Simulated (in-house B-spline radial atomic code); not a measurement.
Inner levels of berkelium as electrons are removed. A shift is the extra binding of the orbital against the neutral atom ([Rn] 5f9 7s2). Computed with an all-electron radial atomic-structure program (B-spline basis): non-relativistic Hartree-Fock, average of the configuration, point nuclei.

This level leaves out relativity, spin-orbit splitting included, which matters for heavy ions.

| ion | configuration | shift of 3s (eV) | shift of 3d (eV) | shift of 1s (eV) | radius of 3s (bohr) | radius of 3d (bohr) | radius of 1s (bohr) | Σ<r²> (bohr²) | change of density at nucleus (bohr⁻³) |
| --- | --- | --- | --- | --- | --- | --- | --- | --- | --- |
| Bk47+ | [Kr] 4d10 4f4 | 2039.07 | 2058.28 | 2095.16 | 0.15984 | 0.13091 | 0.015583 | 2.7848 | -321.37 |
| Bk48+ | [Kr] 4d10 4f3 | ? | ? | ? | ? | ? | ? | ? | ? |
| Bk49+ | [Kr] 4d10 4f2 | ? | ? | ? | ? | ? | ? | ? | ? |
| Bk50+ | [Kr] 4d10 4f1 | 2324.11 | 2347.72 | 2384.74 | 0.15946 | 0.13054 | 0.015583 | 2.4507 | -93.352 |
| Bk51+ | [Kr] 4d10 | 2421.47 | 2446.74 | 2484.05 | 0.15933 | 0.13041 | 0.015583 | 2.3457 | -13.695 |
| Bk52+ | [Kr] 4d9 | 2513.02 | 2541.12 | 2589.44 | 0.15918 | 0.13042 | 0.015583 | 2.2263 | 81.793 |
| Bk53+ | [Kr] 4d8 | 2605.34 | 2636.38 | 2695.99 | 0.15903 | 0.13028 | 0.015583 | 2.1092 | 178.81 |

Q: Fill in the row of Bk48+.

A: shift of 3s (eV): 2132.9; shift of 3d (eV): 2153.49; shift of 1s (eV): 2190.29; radius of 3s (bohr): 0.15972; radius of 3d (bohr): 0.13079; radius of 1s (bohr): 0.015583; Σ<r²> (bohr²): 2.6702; change of density at nucleus (bohr⁻³): -247.19.

Q: Fill in the row of Bk49+.

A: shift of 3s (eV): 2227.92; shift of 3d (eV): 2249.97; shift of 1s (eV): 2286.82; radius of 3s (bohr): 0.15959; radius of 3d (bohr): 0.13067; radius of 1s (bohr): 0.015583; Σ<r²> (bohr²): 2.5588; change of density at nucleus (bohr⁻³): -171.17.

Time and hardware: 8 timed runs behind this needed 0.05 to 0.24 s of wall time each (median 0.08 s), on one thread (processor not recorded).
